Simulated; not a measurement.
Species: Np III. Configuration: [Rn] 5f5 (the NIST ground configuration). All-electron calculation, scalar-relativistic Kohn-Sham, OLYP, spin-polarised, spherical densities, finite nucleus; open shells are filled with parallel spins first (spin-orbit coupling, left out, can overturn this in heavy ions); Fermi nuclear charge, rms radius 5.7436 fm. Program: a radial shooting solver on a logarithmic mesh with Libxc functionals.

Local quantities along the radius. ELF = 1/(1 + alpha^2) is the electron localisation function; alpha = (tau - tau_W)/tau_unif compares the Pauli kinetic energy density with that of the uniform gas (summed over spins). tau is taken from the large components.

| r (bohr) | ELF | alpha |
|---|---|---|
| 0.0007274 | 1.000 | 0.01840 |
| 0.0009779 | 1.000 | 0.02068 |
| 0.001304 | 0.999 | 0.02390 |
| 0.001754 | 0.999 | 0.02889 |
| 0.002358 | 0.999 | 0.03679 |
| 0.00317 | 0.998 | 0.05010 |
| 0.004262 | 0.995 | 0.07428 |
| 0.00573 | 0.985 | 0.1224 |
| 0.007642 | 0.952 | 0.2237 |
| 0.01027 | 0.823 | 0.4633 |
| 0.01381 | 0.523 | 0.9542 |
| 0.01857 | 0.337 | 1.403 |
| 0.02497 | 0.455 | 1.094 |
| 0.03357 | 0.695 | 0.6628 |
| 0.04478 | 0.726 | 0.6144 |
| 0.0602 | 0.474 | 1.053 |
| 0.08094 | 0.376 | 1.288 |
| 0.1088 | 0.654 | 0.7268 |
| 0.1463 | 0.626 | 0.7722 |
| 0.1967 | 0.307 | 1.502 |
| 0.2623 | 0.603 | 0.8108 |
| 0.3527 | 0.684 | 0.6790 |
| 0.4742 | 0.334 | 1.413 |
| 0.6376 | 0.531 | 0.9396 |
| 0.8572 | 0.597 | 0.8215 |
| 1.143 | 0.397 | 1.232 |
| 1.537 | 0.544 | 0.9161 |
| 2.067 | 0.561 | 0.8848 |
| 2.779 | 0.215 | 1.909 |
| 3.736 | 0.017 | 7.557 |
| 5.022 | 0.001 | 41.36 |

On this mesh the ELF has minima near r = 0.019, 0.070, 0.20, 0.47, 1.1 bohr, which separate the shells, and maxima near 0.039 (0.74), 0.13 (0.71), 0.31 (0.71), 0.74 (0.65), 1.8 (0.60).

Run time: the run behind this needed 0.42 s of wall time on one thread (processor not recorded).
